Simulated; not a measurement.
`C[CH](Cl)[ZnH]` + `BN(C)C` → `B[N](C)[ZnH]` + `CC(C)Cl`  (formal exchange of groups at a Zn–C bond)

Computed with an electronic-structure code on PBE0-D4/def2-TZVP structures; ΔE is electronic, products minus reactants. CBS: MP2 limit from def2 TZ/QZ plus the TZ coupled-cluster correction, frozen cores. Scalar relativity is left out up to krypton.

```
             level  ΔE (kJ/mol)
    MP2/def2-TZVPP        -87.9
SCS-MP2/def2-TZVPP        -86.3
```

What does CCSD(T)/CBS give? (Estimate.)

Computed: -81.4 kJ/mol. The listed levels differ from it by -6.5, -4.9 kJ/mol.

Largest T1 diagnostic among the species: 0.016.

From PBE to PBE0 (25 % exact exchange), in def2-TZVPP and without D4, ΔE moves by −4.2 kJ/mol.

CCSD(T)/CBS has its own doubt, a few kJ/mol, so smaller differences from it don't rank the levels.

Wall times of runs on species here: CCSD(T)/def2-TZVPP single point (2 runs), 3.8 to 6.8 min each. They ran on 2 threads of Arm Neoverse V1 (where recorded). Some shared hosts; development build.
